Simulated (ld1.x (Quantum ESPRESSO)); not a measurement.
## Ni: PAW pseudisation with revPBE, fully relativistic reference atom.

```
Element                 : nickel (Ni)
Generator               : ld1.x (Quantum ESPRESSO) 7.5
Type                    : PAW
Functional              : revPBE
Relativity              : fully relativistic
Frozen core             : [Ne]
Valence charge          : 18
Reference configuration : 3s2 3p6 3d8 4s2 4p0
Partial waves           : 3s (bound): rcut 1.00, rcutus 1.05 bohr; 4s (bound): rcut 1.00, rcutus 1.05 bohr; 3p (bound): rcut 1.10, rcutus 1.30 bohr; 4p (bound, empty): rcut 1.10, rcutus 1.30 bohr; 3d (bound): rcut 1.05, rcutus 1.35 bohr; 3d channel at -0.25 Ry: rcut 1.05, rcutus 1.35 bohr
Local potential         : all-electron potential smoothed inside 0.85 bohr (lloc = -1)
Core correction         : Bessel-smoothed model core inside 0.65 bohr
Augmentation charge     : BG, radius 0.95 bohr
```

Open shells are filled in proportion to 2j + 1 (rel_dist='average').

All-electron outer shells of the reference configuration (revPBE, scalar-relativistic, ld1.x):

```
shell  level (eV)  outermost node (bohr)  outermost maximum (bohr)
   2s     -981.94                   0.07                      0.21
   2p     -844.59                      –                      0.16
   3s     -111.11                   0.30                      0.64
   3p      -71.38                   0.27                      0.65
   3d       -8.81                      –                      0.63
   4s       -5.57                   0.92                      2.24
   4p       -1.20                   1.00                      3.17
```

Calculated quality:

```
Largest excitation error : +48 meV (all-electron minus pseudo) for 3s2 3p5 3d8 4s2 4p0, out of 7 test configurations
```

The ghost test of this file was not conclusive.

Generation and tests took about 5.9 s on one core of a shared server CPU.
